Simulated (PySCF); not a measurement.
Gas-phase reaction: 2 InCl + 4 NH₂ + 4 Cl ⇌ 2 InCl₃.NH₃ + N₂H₂

Method: PySCF energies plus ideal-gas RRHO corrections (1 bar). † marks an energy on the PBE0/def2-TZVP geometry and frequencies; other levels use their own. CCSD(T) freezes the core. Open shells (unrestricted): NH₂ (multiplicity 2), Cl (multiplicity 2, electronic degeneracy 6); the rest are closed-shell singlets. Spin-orbit splitting is ignored; it lowers the true energy and changes the entropy of Cl. B3LYP is the form with VWN-RPA correlation. In: scalar-relativistic def2 core potential, no spin-orbit coupling. Adducts (InCl₃.NH₃) have no counterpoise correction, and HF, PBE, BLYP, B3LYP and PBE0 lack dispersion. InCl₃.NH₃: computed as isolated molecules; such fragments, hydroxides, amides, oligomers or adducts are transient or little studied in the gas. CCSD(T) isn't extrapolated to the basis-set limit. The harmonic model lacks anharmonicity and excited electronic states, which grow with temperature; levels with a mode under 35 cm⁻¹ are left out. Soft modes under 120 cm⁻¹ make the harmonic entropy rough for InCl₃.NH₃.

```tsv
level	ΔE electronic, kJ	ΔH°(298 K), kJ	ΔS°(298 K), J/K	ΔG°(2000 K), kJ
B3LYP/def2-TZVP†	-1844	-1775	-914	16
CCSD(T)/def2-SVP†	-1954	-1885	-914	-94
HF/def2-TZVP†	-1396	-1327	-914	464
M06-2X/def2-TZVP†	-2090	-2021	-914	-230
PBE/def2-TZVP†	-1994	-1925	-914	-134
PBE0/def2-QZVP†	-1965	-1896	-914	-104
PBE0/def2-TZVP	-1975	-1906	-914	-115
r2SCAN/def2-TZVP†	-1984	-1915	-914	-124
LDA/def2-TZVP†	-2414	-2345	-914	-553
ωB97M-V/def2-TZVP†	-2059	-1990	-914	-199
ωB97X-V/def2-TZVP†	-2056	-1987	-914	-195
```
ΔH° is lowest at LDA/def2-TZVP† and highest at HF/def2-TZVP†. No reference value is set beside these.
